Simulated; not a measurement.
The numbers below are computed, except where a source is named.
Species: Sn4+. Configuration: [Kr] 4d10. Level of theory: Dirac Kohn-Sham, exchange-only LDA, spin-unpolarised, spherical densities, point nucleus (a radial shooting solver on a logarithmic mesh with Libxc functionals).

Radial electron density D(r) = 4 pi r^2 rho(r):

```
   r/bohr * D(r) (the largest magnitude, 81.8, reaches the edge; | marks zero)
 0.002501 |    *
 0.002842 |     *
 0.003256 |       *
 0.003701 |        *
 0.004207 |          *
 0.004781 |            *
 0.005477 |               *
 0.006225 |                  *
 0.007075 |                     *
 0.008106 |                         *
 0.009213 |                            *
  0.01047 |                                *
   0.0119 |                                   *
  0.01363 |                                      *
   0.0155 |                                         *
  0.01761 |                                          *
  0.02018 |                                           *
  0.02293 |                                           *
  0.02607 |                                         *
  0.02963 |                                        *
  0.03394 |                                      *
  0.03858 |                                     *
  0.04384 |                                     *
  0.05023 |                                       *
  0.05709 |                                           *
  0.06489 |                                               *
  0.07375 |                                                   *
  0.08449 |                                                      *
  0.09603 |                                                      *
   0.1091 |                                                   *
    0.125 |                                              *
   0.1421 |                                         *
   0.1615 |                                      *
   0.1836 |                                      *
   0.2103 |                                        *
    0.239 |                                           *
   0.2717 |                                            *
   0.3113 |                                         *
   0.3538 |                                  *
   0.4021 |                         *
    0.457 |                  *
   0.5236 |             *
    0.595 |             *
   0.6763 |              *
   0.7748 |               *
   0.8806 |              *
    1.001 |            *
    1.138 |         *
    1.303 |     *
    1.481 |   *
    1.684 | *
    1.929 |*
    2.192 *
    2.491 *
    2.832 *
    3.244 *
    3.687 *
```

D(r) has 4 maxima, at r = 0.0205, 0.0901, 0.263, 0.781 bohr, and minima at 0.0402, 0.174, 0.572 bohr, inside which lie 2.03, 11.23, 29.00 electrons.

The run behind this took 0.15 s of wall time on one thread (processor not recorded).
